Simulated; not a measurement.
Reactions of C₂H₅BSe, SMILES `B[Se]C=C`.

Isolated molecules relaxed with PBE0-D4/def2-TZVP; ΔE leaves out vibrations. CCSD(T)/CBS adds triple-zeta CCSD(T) − MP2 to the extrapolated MP2 energy (def2 sets, frozen cores). This one scheme is used for every species. Functionals use def2-TZVPP. For Br, Se outer-core shells are correlated without core-valence functions, which leaves a few kJ/mol of doubt a bond. Scalar relativity is left out up to krypton. Each species was taken in one conformer, which may not be the lowest. Close contacts that the SMILES don't draw, and that count in the energies: H···Al 1.94 Å in `B[Se][AlH][CH3]`.

```csv
reaction,CCSD(T)/CBS(def2) (kcal/mol)
`B[Se]C=C` + `C=CCBr` → `C=CC[Se]C=C` + `BBr`,-1.4
`B[Se]C=C` + H₂ → `B[SeH]` + ethylene,-11.9
`B[Se]C=C` + `CCCCO` → `C=COCCCC` + `B[SeH]`,2.4
`B[Se]C=C` + `C[SiH3]` → `C=C[Se][SiH2]C` + BH₃,10.4
`B[Se]C=C` + ethanol → `B[Se]C(C)O` + ethylene,?
`B[Se]C=C` + `[CH3][AlH2]` → `B[Se][AlH][CH3]` + ethylene,-39.5
`B[Se]C=C` + ethane → `C=C[Se]CC` + BH₃,?
`B[Se]C=C` + `C=N` → `C=C[Se]C=N` + BH₃,30.6
```

Q: Fill in the missing values. (Estimate.)

A: the program gave: `B[Se]C=C` + ethanol → `B[Se]C(C)O` + ethylene: -1.8 kcal/mol; `B[Se]C=C` + ethane → `C=C[Se]CC` + BH₃: +33.5 kcal/mol.

Largest T1 diagnostic: 0.014, for `B[Se][AlH][CH3]`.

Wall-clock times of runs on species here: PBE0-D4/def2-TZVP vibrational analysis (13 runs), 0.15 s to 3.7 min each. They ran on 2 to 4 threads of various AMD EPYC, Arm Neoverse and Intel Xeon processors (where recorded). Some shared hosts; development build.
